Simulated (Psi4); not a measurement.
Interaction energy of CH3F ··· Br- (SMILES CF and [Br-]) (charge -1). Monomers: optimised at B3LYP-D3(BJ) (def2-TZVP), held rigid. Orientation: lowest of the rigid-body minima from ten starts at GFN2-xTB. Only R, the distance of the centres of mass, is varied, so the lowest point isn't the relaxed dimer.

Calculation: Psi4 with SAPT0/jun-cc-pVDZ, frozen core.

Components in kcal/mol:

```
R / Å  electrostatics  exchange  induction  dispersion  total
-----  --------------  --------  ---------  ----------  -----
3.35           -33.80     56.62      -8.89       -7.31   6.62
3.56           -23.15     31.88      -5.92       -4.76  -1.94
3.81           -15.98     16.18      -3.83       -2.93  -6.57
3.98           -13.01     10.25      -2.93       -2.14  -7.83
4.18           -10.62      6.02      -2.20       -1.49  -8.29
4.37            -9.05      3.65      -1.71       -1.07  -8.18
4.65            -7.47      1.76      -1.22       -0.66  -7.59
4.96            -6.30      0.79      -0.87       -0.40  -6.79
5.47            -5.05      0.22      -0.55       -0.19  -5.56
6.15            -3.97      0.04      -0.32       -0.08  -4.33
7.15            -2.95      0.00      -0.16       -0.02  -3.13
8.49            -2.11      0.00      -0.08       -0.01  -2.19
```
